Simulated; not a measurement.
Results of a calculation; reference values are marked as such.
At XXXIV, 52 electrons, occupied as [Kr] 4d10 4f6 (the NIST ground configuration).

Level of theory: non-relativistic Kohn-Sham, LB94 model potential, spin-polarised, spherical densities, point nucleus; open shells are filled with parallel spins first (spin-orbit coupling, left out, can overturn this in heavy ions); relativity is left out, which matters for an element this heavy (a radial shooting solver on a logarithmic mesh with Libxc functionals).

Energy parts (hartree):
kinetic: 20725.4972
electron-nucleus: -46906.0436
Hartree: 5811.3938
(The LB94 potential has no energy functional, so no total or exchange-correlation energy is given.)

Orbitals (lengths in bohr, moments of r in powers of bohr; r(max) is where P^2 peaks; r(90%) holds 90 % of the orbital's charge):
orbital  occ.  eigenvalue (hartree)   r(max)  r(90%)
1s down     1             -3181.235  0.01182  0.0316
1s up       1             -3181.235  0.01182  0.0316
2s down     1             -577.9246  0.06405   0.114
2s up       1             -577.9103  0.06405   0.114
2p down     3             -559.2159  0.04960   0.102
2p up       3             -559.2058  0.04960   0.102
3s up       1             -173.2743   0.1738   0.271
3s down     1             -173.1930   0.1737   0.271
3p up       3             -164.2915   0.1631   0.263
3p down     3             -164.2279   0.1631   0.262
3d up       5             -147.4894   0.1276   0.237
3d down     5             -147.4640   0.1275   0.237
4s up       1             -69.77565   0.3747   0.550
4s down     1             -69.41144   0.3750   0.551
4p up       3             -65.72420   0.3710   0.553
4p down     3             -65.35782   0.3713   0.554
4d up       5             -58.28718   0.3567   0.555
4d down     5             -57.91614   0.3570   0.556
4f up       6             -48.46277   0.2977   0.537
4f down     0             -48.11135   0.2969   0.539

The highest occupied level is 4f up at -1318.7 eV. Summed over all electrons, <r^2> = 4.483 bohr^2, which gives a Langevin (diamagnetic) susceptibility term of -3.55 x 10^-6 cm^3/mol. The density falls to 0.001 e/bohr^3 at r = 1.11 bohr. The electron density at the nucleus is 4.419e+05 e/bohr^3. Spin moment in Bohr magnetons: 6. For comparison, the ionisation energy in NIST's Atomic Spectra Database is 1320 eV (theoretical). In exact Kohn-Sham theory the highest level is minus the ionisation energy, but local and semilocal functionals leave it too shallow, through self-interaction and a potential that decays too fast; potentials with the right tail come closer.

Time and hardware: the run behind this took 0.29 s on one thread (processor not recorded).
